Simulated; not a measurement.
Geometry optimisation, RHF/def2-SVP.

Input:

```yaml
crystal:
  periodic: [false, false, false]
  atoms:
    - { symbol: C, position_ang: [0.25875, 2.51335, -0.26058] }
    - { symbol: C, position_ang: [0.51249, 1.3552, -0.02486] }
    - { symbol: B, position_ang: [0.82055, -0.07492, 0.26913] }
    - { symbol: Si, position_ang: [-0.56735, -1.44567, 0.01839] }
    - { symbol: H, position_ang: [0.02791, 3.51805, -0.47191] }
    - { symbol: H, position_ang: [1.9026, -0.3292, 0.64739] }
    - { symbol: H, position_ang: [-0.09984, -2.79769, 0.3657] }
    - { symbol: H, position_ang: [-1.7822, -1.23868, 0.82253] }
    - { symbol: H, position_ang: [-1.03802, -1.53422, -1.37435] }
basis:
  gaussian: { orbitals: def2-SVP }
hamiltonian:
  xc: hf
relax:
  f_tol: 0.015
  max_steps: 40
```

Command:

```bash
$ dft run input.yaml --threads 1 --pin off --max-ram 2048MiB --backend cpu --events-out ev --progress --plain --runs-dir out
```

Task: Where does it end, and by what steps?

Result: The run converged. After 5 steps the energy has fallen by 0.122 eV; Si4 moved furthest, 0.07 Å.

```tsv
step	energy less start (eV)	largest force component (eV/Å)	accepted
0	0.0000	1.839	yes
1	-0.1100	0.339	yes
2	-0.1201	0.152	yes
3	-0.1217	0.036	yes
4	-0.1219	0.017	yes
5	-0.1219	0.009	yes
```

```xyz
9
Properties=species:S:1:pos:R:3
C 0.247 2.536 -0.265
C 0.522 1.392 -0.023
B 0.839 -0.074 0.275
Si -0.599 -1.508 0.011
H 0.008 3.553 -0.477
H 1.942 -0.341 0.658
H -0.113 -2.863 0.375
H -1.785 -1.196 0.850
H -1.026 -1.532 -1.413
```

Whether the end is a true minimum wasn't checked by a vibrational analysis.

Run time: 20 s on 1 thread of Intel(R) Xeon(R) Processor @ 2.70GHz, with other jobs on the host, peak memory 0.15 GiB.
